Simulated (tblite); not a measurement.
Species: C3H9F2Si2 (doublet state).
Numbering: `[CH3:1][C:2]([CH2:3][SiH2:4][F:5])[SiH2:6][F:7]` (hydrogens: H8, H9, H10 on C1; H11, H12 on C3; H13, H14 on Si4; H15, H16 on Si6)

Structure used (GFN2-xTB), in Å, numbered top down from 1:
```xyz
16
C3H9F2Si2 angstrom
C     -0.4396   -0.9433    1.6265
C     -0.2117    0.1987    0.6994
C      1.1325    0.3054    0.0927
Si     1.2284   -0.6879   -1.5473
F      0.8175   -2.2094   -1.1921
Si    -1.5630    1.3867    0.2904
F     -0.9299    2.4304   -0.7740
H      0.2151   -0.8728    2.5003
H     -1.4696   -0.9772    1.9728
H     -0.2045   -1.8909    1.1368
H      1.3714    1.3419   -0.1422
H      1.8972   -0.0805    0.7722
H      2.5998   -0.7886   -2.0265
H      0.2414   -0.2569   -2.5190
H     -1.9782    2.2319    1.4099
H     -2.7144    0.8214   -0.4122
```

All values are computed: GFN2-xTB (tblite) harmonic vibrations without scaling, gas phase. The method is semi-empirical: single wavenumbers can be off by several per cent or more. Modes of hydrogen on silicon can be 10 to 20 % off. One conformer, not necessarily the lowest. Open shells enter through the occupations alone, without spin polarisation, and single modes of such species can be off by tens of per cent.

Harmonic wavenumbers (cm⁻¹): 29.3, 35.9, 72.3, 91.2, 121.2, 161.1, 206.3, 281.5, 321.2, 353.6, 483.4, 497.3, 547.5, 568.2, 638.6, 679.3, 718.7, 724.4, 749.8, 789.8, 796.2, 805.0, 821.3, 985.7, 1000.1, 1074.3, 1175.7, 1239.9, 1287.8, 1401.2, 1447.5, 1474.7, 1487.1, 2224.3, 2266.8, 2317.0, 2376.0, 2930.9, 2937.1, 2972.8, 2991.8, 3037.8.

A = 2495, B = 1051, C = 854.2 MHz; mass 139.021 u (most abundant isotopes); point group C1, symmetry number 1; spin multiplicity 2.

Task: What is the zero-point energy?

Result: ½Σν̃ = 23561 cm⁻¹ = 281.85 kJ/mol.

Task: What is S at 500 K and 1 bar for an ideal gas of classical rigid rotors and harmonic oscillators?

Result: Translation 181.15, rotation 129.26, vibration 235.03, spin (R ln 2) 5.76: S = 551.2 J/(mol K).

Task: And Cp and H(500 K) − H(0)?

Result: Cp = 227.41 J/(mol K), of which vibrations give 194.15 (their classical limit is 42 R = 349.2); H(500 K) − H(0) = 71.79 kJ/mol without the zero-point energy, 55.16 from vibrations.

Task: How do the functions run with temperature in this model?

Result: 
| T (K) | S (J/(mol K)) | Cp (J/(mol K)) | H − H(0) (kJ/mol) | G − H(0) (kJ/mol) | ln q(vib) |
| --- | --- | --- | --- | --- | --- |
| 150 | 357.3 | 107.1 | 11.15 | -42.44 | 4.82 |
| 250 | 421.7 | 148.3 | 23.93 | -81.49 | 7.95 |
| 298.15 | 449.4 | 167.0 | 31.52 | -102.47 | 9.38 |
| 400 | 503.4 | 200.9 | 50.32 | -151.04 | 12.28 |
| 600 | 594.6 | 248.8 | 95.63 | -261.14 | 17.59 |
| 900 | 704.8 | 293.7 | 177.59 | -456.70 | 24.65 |

q(vib) and H(0) count from the zero-point level.

Task: Blend soft modes into free rotors: weight 1/[1 + (100 cm⁻¹/ν̃)⁴] for the oscillator and the rest for a rotor with moment μB/(μ + B), μ = h/(8π²ν), B = 10⁻⁴⁴ kg m². What vibrational entropy results?

Result: 207.47 J/(mol K) in place of 235.03, which changes −T·S at 500 K by +13.78 kJ/mol.

Task: What must be added to the electronic energy to get the Gibbs energy at 500 K and 1 bar?

Result: ZPE + [H(500 K) − H(0)] − T·S = 281.85 + 71.79 − 275.60 = 78.04 kJ/mol.

Hindered rotation and anharmonicity are outside this model. Other conformers, if any are populated, would add a mixing term that is left out. The structure is chiral; the term R ln 2 for an equal mix with its mirror image is left out.

Hardware: one thread of an AMD EPYC 7B13, shared host. Cost: 0.65 s. This covers the Hessian and the dipole derivatives.
